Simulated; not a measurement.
Reactions of `C[O][GeH]([NH]C(C)C)[O]C`.

Program: an electronic-structure code. Geometries: PBE0-D4/def2-TZVP. ΔE: electronic, gas phase. CCSD(T)/CBS adds triple-zeta CCSD(T) − MP2 to the extrapolated MP2 energy (def2 sets, frozen cores). This one scheme is used for every species, atoms too. DFT in def2-TZVPP. No spin–orbit coupling; open shells (•) take unrestricted orbitals. Spin–orbit coupling would lower the free atoms: a little for C, O; clearly for Ge. For Ge outer-core shells are correlated without core-valence functions, so the limit isn't a true one: a few kJ/mol of doubt a bond, and 10 to 20 or more in all where bonds break to atoms. Scalar relativity is left out up to krypton. One conformer a species, not always the lowest.

```
                                                                reaction  CCSD(T)/CBS(def2) (eV)
     `C[O][GeH]([NH]C(C)C)[O]C` + H₂S → `C[O][GeH]([SH])[O]C` + `CC(C)N`                   -0.42
     `C[O][GeH]([NH]C(C)C)[O]C` + HCl → `C[O][GeH]([Cl])[O]C` + `CC(C)N`                   -0.73
                  `C[O][GeH]([NH]C(C)C)[O]C` → `C[O][Ge][O]C` + `CC(C)N`                       ?
      `C[O][GeH]([NH]C(C)C)[O]C` + H–F → `C[O][GeH]([F])[O]C` + `CC(C)N`                       ?
`C[O][GeH]([NH]C(C)C)[O]C` + ethanol → `CC[O][GeH]([O]C)[O]C` + `CC(C)N`                   -0.34
     `C[O][GeH]([NH]C(C)C)[O]C` + H₂O → `C[O][GeH]([OH])[O]C` + `CC(C)N`                   -0.31
             `C[O][GeH]([NH]C(C)C)[O]C` → 5 C• + Ge• + 15 H• + N• + 2 O•                   94.49
```

(1) Fill in the missing values. (An estimate is asked.)

Largest T1 diagnostic: 0.015, for `C[O][Ge][O]C`.

Results:

(1) The program gave: `C[O][GeH]([NH]C(C)C)[O]C` → `C[O][Ge][O]C` + `CC(C)N`: +0.48 eV; `C[O][GeH]([NH]C(C)C)[O]C` + H–F → `C[O][GeH]([F])[O]C` + `CC(C)N`: -0.61 eV.

Wall times of runs on species here (2 to 24 atoms): PBE0-D4/def2-TZVPP single point (13 runs), 0.15 to 6.5 s each on 2 to 6 threads, plus one NVIDIA H100 GPU for 6 of the runs; PBE0-D4/def2-TZVP relaxation (13 runs), 0.6 to 50 s each on 2 to 6 threads, plus one NVIDIA H100 GPU for 6 of the runs. They ran on AMD EPYC 7R13 or Arm Neoverse V2 (where recorded). Some hosts and some GPUs were shared, and the program was a development build.
